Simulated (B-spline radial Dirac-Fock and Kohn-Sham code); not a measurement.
## Ionisation of each subshell: Am²⁶⁺

System: the Am²⁶⁺ ion, [Xe] 4f14 5d1; nuclear rms radius 5.9048 fm (A = 243).

The computed values come from a radial atomic solver: ΔSCF Dirac-Fock with Breit, self-energy and vacuum polarisation, finite nucleus, configuration average. Correlation and solid-state effects are left out. Energies are counted from the vacuum level.

All terms are in eV, carry their sign (relaxation lowers the binding energy) and add up to the binding energy; ⟨r⟩ is the mean radius of the orbital in the initial state.

```tsv
subshell	−ε (Koopmans)	relaxation	Breit	self-energy	vacuum polarisation	binding energy	⟨r⟩ (bohr)
K (1s)	126592.3	-93.90	-537.64	-389.37	101.90	125673.2	0.013
L1 (2s)	24682.6	-51.07	-68.03	-65.09	16.51	24514.9	0.054
L2 (2p1/2)	23827.1	-57.06	-112.34	-6.74	2.18	23653.1	0.043
L3 (2p3/2)	19327.0	-50.42	-58.53	-6.03	-0.48	19211.5	0.054
M1 (3s)	6879.2	-24.28	-13.86	-15.32	3.89	6829.6	0.140
M2 (3p1/2)	6490.5	-25.89	-23.17	-1.99	0.57	6440.0	0.131
M3 (3p3/2)	5432.6	-22.40	-11.35	-1.62	-0.15	5397.0	0.150
M4 (3d3/2)	4825.1	-26.03	-10.22	0.95	-0.17	4789.6	0.130
M5 (3d5/2)	4615.8	-24.89	-6.83	0.42	-0.16	4584.3	0.135
N1 (4s)	2309.7	-6.85	-3.48	-4.16	1.06	?	0.302
N2 (4p1/2)	2130.9	-7.05	-5.79	-0.46	0.15	2117.8	0.300
N3 (4p3/2)	1844.3	-5.54	-2.55	-0.37	-0.05	1835.8	0.335
N4 (4d3/2)	1559.5	-5.95	-2.00	0.29	-0.05	1551.7	0.330
N5 (4d5/2)	1506.6	-5.51	-1.16	0.16	-0.05	1500.0	0.341
N6 (4f5/2)	1134.4	-6.39	-0.35	0.26	-0.04	1127.9	0.324
N7 (4f7/2)	1120.2	-6.14	0.03	0.21	-0.04	1114.3	0.329
O1 (5s)	988.3	-0.86	-1.04	-1.21	0.31	985.5	0.599
O2 (5p1/2)	907.3	-0.88	-1.63	-0.12	0.04	904.7	0.612
O3 (5p3/2)	824.5	-0.66	-0.72	-0.10	-0.02	823.0	0.669
O4,5 (5d)	703.3	-0.53	-0.37	0.07	-0.02	702.4	0.719
```

Problem. Which binding energy belongs in the row of N1 (4s)?

Solution. 2296.3 eV, the sum of the terms in that row (to rounding).

For the deepest level, K (1s), the Breit terms make up -0.428 % of the binding energy, QED -0.229 % and orbital relaxation -0.075 %.

Going to the tabulated ground configuration of the next ion removes an electron from O4,5 (5d), computed at 702.4 eV. NIST lists 711 ± 4 eV as the ionisation energy of this species (theoretical), +8.56 eV from the computed value. Where a p, d or f shell is open in either ion the computed value averages over both j values and all terms, while the table refers to the lowest levels; that difference holds spin-orbit splitting (largest in heavy or highly charged ions), term energies where several electrons share open shells, and correlation, and it can reach 10 % or more.
